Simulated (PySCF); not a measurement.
Cartesian coordinates in Å; atom numbers follow the order of the lines, from 1:
```xyz
16

Hf   -0.0953    0.3444   -1.4637
C     0.3101   -0.6715    0.7520
B     1.0351   -2.0276    0.7632
C    -1.1079   -0.4488    0.6750
C    -1.3524    0.9325    0.6516
C    -0.0941    1.6049    0.7304
C     0.9140    0.6314    0.8020
H     2.2402   -2.0624    0.8146
H     0.3933   -3.0488    0.7341
H    -1.8590   -1.2361    0.6152
H    -2.3251    1.4175    0.5706
H     0.0469    2.6858    0.7203
H     1.9857    0.8193    0.8594
Cl    2.1190    0.3380   -2.2508
Cl   -1.1291    2.2112   -2.4501
Cl   -1.1157   -1.5237   -2.4573
```

[PySCF 2.14: coordinates at the PBE0-D3(BJ)/def2-SVP level; σ from GIAO-B3LYP/pcSseg-1 (def2-TZVP on Hf); scalar relativity only through the core potential; in vacuum; single conformer; fast rotation and ring inversion assumed for equivalent nuclei]

References, each an isolated molecule treated in the same way: ¹³C (σref 179.24), ¹H (σref 31.38) vs TMS; BF3·OEt2 for ¹¹B (σref 97.83); ³⁵Cl (σref 930.46) against HCl.

```csv
atoms,nucleus,count,δ (ppm)
C2,¹³C,1,134.3
H10/H13,¹H,2,?
C4/C7,¹³C,2,135.9
B3,¹¹B,1,69.2
H8/H9,¹H,2,6.93
H11/H12,¹H,2,6.76
C5/C6,¹³C,2,126.9
Cl14/Cl15/Cl16,³⁵Cl,3,?
```

Question: Fill in the missing shifts.

Answer: 
- H10/H13: 7.30 ppm, hydrogen on a carbon bonded to 2 C, Hf
- Cl14/Cl15/Cl16: 411 ppm, chlorine bonded to Hf

Hf is described by an effective core potential, so it has no shielding of its own here; spin–orbit effects on the atoms bonded to it, which can be large, are absent, and the values of these neighbours are rough. Hydrogens on boron are broadened and split by ¹¹B (spin 3/2, 80 %) and 10B (spin 3). A carbon bonded to boron is broadened by the quadrupolar boron nucleus and is often missing from a measured spectrum. Shifts are as computed, not scaled to solution data. Of 1211 compounds with measured shifts, 218 miss one by over three times the rms of a fit or turn the order of signals round; such compounds aren't used in these exercises.

The B3LYP/pcSseg-1 Hf:def2-TZVP NMR shielding run behind this (16 atoms in its input) took 65 s of wall time on one thread of Arm Neoverse V1, with a peak memory of 1.5 GiB. The host was shared with other jobs, which can slow a run.
